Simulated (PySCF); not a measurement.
CBr, sextet, geometry from GFN2-xTB of the parent state (a higher spin typed on purpose: CBr is a radical with a doublet ground state, so this is an excited state).

The PySCF input:
```python
from pyscf import gto, scf, dft

mol = gto.M(
    atom='''
C    -0.00000000   -0.00000000   -1.50332834
Br    0.00000000    0.00000000    0.25771343
''',
    basis='cc-pvdz',
    spin=5,
    verbose=4,
)

mf = dft.ROKS(mol)
mf.xc = 'b3lyp'
mf.kernel()
```

Question: What does this run give for the Mulliken (on the basis functions themselves) charges in atom order, nuclear repulsion energy, dipole moment, number of basis functions, <S^2>?

Answer: 
```
Property                                                                         Value
------------------------------------------------------------------  ------------------
Mulliken (on the basis functions themselves) charges in atom order  C1 -0.35, Br2 0.35
nuclear repulsion energy                                                    63.1031 Eh
dipole moment                                                                   1.31 D
number of basis functions                                                           41
<S^2>                                                                            8.750
```

These values belong to the state on which the SCF converged, which isn't shown to be the lowest.
